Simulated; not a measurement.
The geometry has D2d symmetry (within 0.05 Å) and had no frequency check at the DFT level, so a distortion to lower symmetry isn't ruled out.

Species: Ge29H32(Cl)4 nanodot, groups spread as far apart as possible (charge 0, multiplicity 1).

Level of theory: PBE-D3(BJ)/def2-SVP.

Input:
```yaml
crystal:
  periodic: [false, false, false]
  atoms:
    - { symbol: Ge, position_ang: [0.0, -0.000001, 0.000001] }
    - { symbol: Ge, position_ang: [-1.410322, -1.41031, 1.4376] }
    - { symbol: Ge, position_ang: [-1.410316, 1.410323, -1.437589] }
    - { symbol: Ge, position_ang: [1.410307, -1.410329, -1.437594] }
    - { symbol: Ge, position_ang: [1.410331, 1.410314, 1.437584] }
    - { symbol: Ge, position_ang: [-2.795235, -2.795206, -0.047711] }
    - { symbol: Ge, position_ang: [-2.845371, -0.003336, -2.848602] }
    - { symbol: Ge, position_ang: [-2.845351, 0.003368, 2.848622] }
    - { symbol: Ge, position_ang: [-2.795205, 2.795235, 0.04773] }
    - { symbol: Ge, position_ang: [-0.003372, -2.845366, -2.848608] }
    - { symbol: Ge, position_ang: [0.003343, -2.845356, 2.848618] }
    - { symbol: Ge, position_ang: [0.003352, 2.845355, -2.848617] }
    - { symbol: Ge, position_ang: [-0.003322, 2.845366, 2.848607] }
    - { symbol: Ge, position_ang: [2.795206, -2.795235, 0.047721] }
    - { symbol: Ge, position_ang: [2.84535, 0.003327, -2.848622] }
    - { symbol: Ge, position_ang: [2.845371, -0.003356, 2.848602] }
    - { symbol: Ge, position_ang: [2.795234, 2.795205, -0.047741] }
    - { symbol: Ge, position_ang: [-4.273246, -1.507714, -1.529494] }
    - { symbol: Ge, position_ang: [-4.27322, 1.507759, 1.529523] }
    - { symbol: Ge, position_ang: [-1.507761, -4.273228, -1.529499] }
    - { symbol: Ge, position_ang: [-1.524381, -1.524357, -4.252622] }
    - { symbol: Ge, position_ang: [-1.524334, 1.524374, 4.252633] }
    - { symbol: Ge, position_ang: [-1.507707, 4.273244, 1.529509] }
    - { symbol: Ge, position_ang: [1.507717, -4.273238, 1.529513] }
    - { symbol: Ge, position_ang: [1.524365, -1.524357, 4.252628] }
    - { symbol: Ge, position_ang: [1.524351, 1.524343, -4.252639] }
    - { symbol: Ge, position_ang: [1.507751, 4.273223, -1.529524] }
    - { symbol: Ge, position_ang: [4.273231, -1.507754, 1.529499] }
    - { symbol: Ge, position_ang: [4.273236, 1.507709, -1.529529] }
    - { symbol: H, position_ang: [-3.728825, 0.918837, -3.743655] }
    - { symbol: H, position_ang: [-3.728809, -0.918795, 3.743683] }
    - { symbol: H, position_ang: [0.918791, -3.728827, -3.743665] }
    - { symbol: H, position_ang: [-0.918827, -3.728806, 3.743678] }
    - { symbol: H, position_ang: [-0.918818, 3.728814, -3.743669] }
    - { symbol: H, position_ang: [0.918857, 3.728819, 3.743656] }
    - { symbol: H, position_ang: [3.728798, -0.918849, -3.743678] }
    - { symbol: H, position_ang: [3.728836, 0.918811, 3.743651] }
    - { symbol: H, position_ang: [-4.942234, -2.519186, -2.507238] }
    - { symbol: H, position_ang: [-5.385148, -0.765413, -0.74461] }
    - { symbol: H, position_ang: [-5.385134, 0.765468, 0.744647] }
    - { symbol: H, position_ang: [-4.942191, 2.519238, 2.507271] }
    - { symbol: H, position_ang: [-2.519242, -4.942204, -2.507242] }
    - { symbol: H, position_ang: [-0.76547, -5.385139, -0.744618] }
    - { symbol: H, position_ang: [-2.519401, -2.519365, -4.924309] }
    - { symbol: H, position_ang: [-0.767485, -0.767467, -5.376905] }
    - { symbol: H, position_ang: [-2.519339, 2.519393, 4.924327] }
    - { symbol: H, position_ang: [-0.767439, 0.767476, 5.376911] }
    - { symbol: H, position_ang: [-2.519173, 4.94223, 2.50726] }
    - { symbol: H, position_ang: [-0.765409, 5.385148, 0.744624] }
    - { symbol: H, position_ang: [0.765413, -5.385144, 0.744637] }
    - { symbol: H, position_ang: [2.51919, -4.942222, 2.507258] }
    - { symbol: H, position_ang: [0.767477, -0.767456, 5.376908] }
    - { symbol: H, position_ang: [2.519375, -2.519374, 4.924319] }
    - { symbol: H, position_ang: [0.767448, 0.76745, -5.376915] }
    - { symbol: H, position_ang: [2.519367, 2.519349, -4.924335] }
    - { symbol: H, position_ang: [0.765464, 5.385136, -0.744642] }
    - { symbol: H, position_ang: [2.519224, 4.942196, -2.507276] }
    - { symbol: H, position_ang: [4.942207, -2.51923, 2.507247] }
    - { symbol: H, position_ang: [5.385141, -0.765467, 0.744614] }
    - { symbol: H, position_ang: [5.385142, 0.765408, -0.74465] }
    - { symbol: H, position_ang: [4.942218, 2.519177, -2.50728] }
    - { symbol: Cl, position_ang: [-4.038653, -4.038614, 1.306941] }
    - { symbol: Cl, position_ang: [4.03866, 4.038615, 1.306904] }
    - { symbol: Cl, position_ang: [-4.038617, 4.038652, -1.306919] }
    - { symbol: Cl, position_ang: [4.03861, -4.038659, -1.30693] }
basis:
  gaussian: { orbitals: def2-svp }
hamiltonian:
  xc: pbe
  dispersion: d3bj
output:
  orbitals: { seedname: orb }
  forces: true
scf:
  lower_state_search: light
magnetization:
  spin_polarized: false
```

Output:

```
Functional definition: PBE
12815 factors; their error is unknown
mean field evaluation 1: about -1689164.1243 eV, gradient 1.0e2 eV
mean field evaluation 2: about -1689151.3956 eV, gradient 1.3e2 eV
mean field evaluation 4: about -1689175.5591 eV, gradient 1.1e1 eV
mean field evaluation 8: about -1689175.7917 eV, gradient 1.1e0 eV
mean field evaluation 16: about -1689174.8222 eV, gradient 5.4e-3 eV
mean field -1689174.82221050 eV, -62076.0297524184 hartree, gradient 1.3e-5 eV, S^2 0.000000; 0 other end points of the search recorded, 0 dependent functions left out
reference -1689174.82231851 eV, -62076.0297563876 hartree; 514, 514 occupied and 646, 646 virtual orbitals, 12815 factors
Total energy: -1689180.08761450 eV, -62076.2232524463 hartree
Atom 0 at     0.000000    -0.000001     0.000001 Å, force    -0.000003    -0.000003    -0.000005 eV/Å
Atom 1 at    -1.410322    -1.410310     1.437600 Å, force     0.002416     0.002416    -0.001931 eV/Å
Atom 2 at    -1.410316     1.410323    -1.437589 Å, force     0.002412    -0.002417     0.001938 eV/Å
Atom 3 at     1.410307    -1.410329    -1.437594 Å, force    -0.002417     0.002412     0.001938 eV/Å
Atom 4 at     1.410331     1.410314     1.437584 Å, force    -0.002413    -0.002413    -0.001933 eV/Å
Atom 5 at    -2.795235    -2.795206    -0.047711 Å, force    -0.000415    -0.000415    -0.000548 eV/Å
Atom 6 at    -2.845371    -0.003336    -2.848602 Å, force    -0.001888     0.000608     0.000104 eV/Å
Atom 7 at    -2.845351     0.003368     2.848622 Å, force    -0.001888    -0.000613    -0.000099 eV/Å
Atom 8 at    -2.795205     2.795235     0.047730 Å, force    -0.000414     0.000415     0.000537 eV/Å
Atom 9 at    -0.003372    -2.845366    -2.848608 Å, force     0.000608    -0.001888     0.000104 eV/Å
Atom 10 at     0.003343    -2.845356     2.848618 Å, force    -0.000613    -0.001888    -0.000099 eV/Å
Atom 11 at     0.003352     2.845355    -2.848617 Å, force    -0.000604     0.001898     0.000100 eV/Å
Atom 12 at    -0.003322     2.845366     2.848607 Å, force     0.000610     0.001898    -0.000103 eV/Å
Atom 13 at     2.795206    -2.795235     0.047721 Å, force     0.000415    -0.000414     0.000537 eV/Å
Atom 14 at     2.845350     0.003327    -2.848622 Å, force     0.001898    -0.000604     0.000100 eV/Å
Atom 15 at     2.845371    -0.003356     2.848602 Å, force     0.001898     0.000610    -0.000103 eV/Å
Atom 16 at     2.795234     2.795205    -0.047741 Å, force     0.000424     0.000424    -0.000530 eV/Å
Atom 17 at    -4.273246    -1.507714    -1.529494 Å, force     0.000042     0.001130     0.000032 eV/Å
Atom 18 at    -4.273220     1.507759     1.529523 Å, force     0.000043    -0.001135    -0.000032 eV/Å
Atom 19 at    -1.507761    -4.273228    -1.529499 Å, force     0.001130     0.000042     0.000032 eV/Å
Atom 20 at    -1.524381    -1.524357    -4.252622 Å, force    -0.001867    -0.001867    -0.000787 eV/Å
Atom 21 at    -1.524334     1.524374     4.252633 Å, force    -0.001882     0.001877     0.000786 eV/Å
Atom 22 at    -1.507707     4.273244     1.529509 Å, force     0.001139    -0.000047    -0.000027 eV/Å
Atom 23 at     1.507717    -4.273238     1.529513 Å, force    -0.001135     0.000043    -0.000032 eV/Å
Atom 24 at     1.524365    -1.524357     4.252628 Å, force     0.001876    -0.001882     0.000786 eV/Å
Atom 25 at     1.524351     1.524343    -4.252639 Å, force     0.001868     0.001868    -0.000782 eV/Å
Atom 26 at     1.507751     4.273223    -1.529524 Å, force    -0.001147    -0.000049     0.000036 eV/Å
Atom 27 at     4.273231    -1.507754     1.529499 Å, force    -0.000046     0.001139    -0.000027 eV/Å
Atom 28 at     4.273236     1.507709    -1.529529 Å, force    -0.000049    -0.001147     0.000036 eV/Å
Atom 29 at    -3.728825     0.918837    -3.743655 Å, force     0.000931    -0.000553    -0.000136 eV/Å
Atom 30 at    -3.728809    -0.918795     3.743683 Å, force     0.000933     0.000554     0.000134 eV/Å
Atom 31 at     0.918791    -3.728827    -3.743665 Å, force    -0.000553     0.000931    -0.000136 eV/Å
Atom 32 at    -0.918827    -3.728806     3.743678 Å, force     0.000554     0.000933     0.000134 eV/Å
Atom 33 at    -0.918818     3.728814    -3.743669 Å, force     0.000553    -0.000931    -0.000136 eV/Å
Atom 34 at     0.918857     3.728819     3.743656 Å, force    -0.000556    -0.000934     0.000134 eV/Å
Atom 35 at     3.728798    -0.918849    -3.743678 Å, force    -0.000931     0.000553    -0.000136 eV/Å
Atom 36 at     3.728836     0.918811     3.743651 Å, force    -0.000934    -0.000555     0.000134 eV/Å
Atom 37 at    -4.942234    -2.519186    -2.507238 Å, force     0.000178     0.000341    -0.000136 eV/Å
Atom 38 at    -5.385148    -0.765413    -0.744610 Å, force    -0.000360    -0.000265    -0.000186 eV/Å
Atom 39 at    -5.385134     0.765468     0.744647 Å, force    -0.000360     0.000265     0.000185 eV/Å
Atom 40 at    -4.942191     2.519238     2.507271 Å, force     0.000175    -0.000337     0.000140 eV/Å
Atom 41 at    -2.519242    -4.942204    -2.507242 Å, force     0.000341     0.000178    -0.000136 eV/Å
Atom 42 at    -0.765470    -5.385139    -0.744618 Å, force    -0.000265    -0.000360    -0.000186 eV/Å
Atom 43 at    -2.519401    -2.519365    -4.924309 Å, force    -0.000155    -0.000155    -0.000798 eV/Å
Atom 44 at    -0.767485    -0.767467    -5.376905 Å, force    -0.000600    -0.000600     0.001428 eV/Å
Atom 45 at    -2.519339     2.519393     4.924327 Å, force    -0.000148     0.000148     0.000793 eV/Å
Atom 46 at    -0.767439     0.767476     5.376911 Å, force    -0.000596     0.000596    -0.001424 eV/Å
Atom 47 at    -2.519173     4.942230     2.507260 Å, force     0.000338    -0.000176     0.000138 eV/Å
Atom 48 at    -0.765409     5.385148     0.744624 Å, force    -0.000265     0.000360     0.000185 eV/Å
Atom 49 at     0.765413    -5.385144     0.744637 Å, force     0.000265    -0.000360     0.000185 eV/Å
Atom 50 at     2.519190    -4.942222     2.507258 Å, force    -0.000337     0.000175     0.000140 eV/Å
Atom 51 at     0.767477    -0.767456     5.376908 Å, force     0.000596    -0.000596    -0.001424 eV/Å
Atom 52 at     2.519375    -2.519374     4.924319 Å, force     0.000148    -0.000148     0.000793 eV/Å
Atom 53 at     0.767448     0.767450    -5.376915 Å, force     0.000598     0.000598     0.001427 eV/Å
Atom 54 at     2.519367     2.519349    -4.924335 Å, force     0.000155     0.000155    -0.000798 eV/Å
Atom 55 at     0.765464     5.385136    -0.744642 Å, force     0.000267     0.000358    -0.000187 eV/Å
Atom 56 at     2.519224     4.942196    -2.507276 Å, force    -0.000333    -0.000173    -0.000144 eV/Å
Atom 57 at     4.942207    -2.519230     2.507247 Å, force    -0.000176     0.000338     0.000138 eV/Å
Atom 58 at     5.385141    -0.765467     0.744614 Å, force     0.000360    -0.000265     0.000185 eV/Å
Atom 59 at     5.385142     0.765408    -0.744650 Å, force     0.000358     0.000267    -0.000187 eV/Å
Atom 60 at     4.942218     2.519177    -2.507280 Å, force    -0.000173    -0.000333    -0.000144 eV/Å
Atom 61 at    -4.038653    -4.038614     1.306941 Å, force     0.001406     0.001406     0.001508 eV/Å
Atom 62 at     4.038660     4.038615     1.306904 Å, force    -0.001413    -0.001413     0.001497 eV/Å
Atom 63 at    -4.038617     4.038652    -1.306919 Å, force     0.001405    -0.001405    -0.001505 eV/Å
Atom 64 at     4.038610    -4.038659    -1.306930 Å, force    -0.001405     0.001405    -0.001505 eV/Å
Dipole moment:     0.000000     0.000000    -0.000001 e Å
```
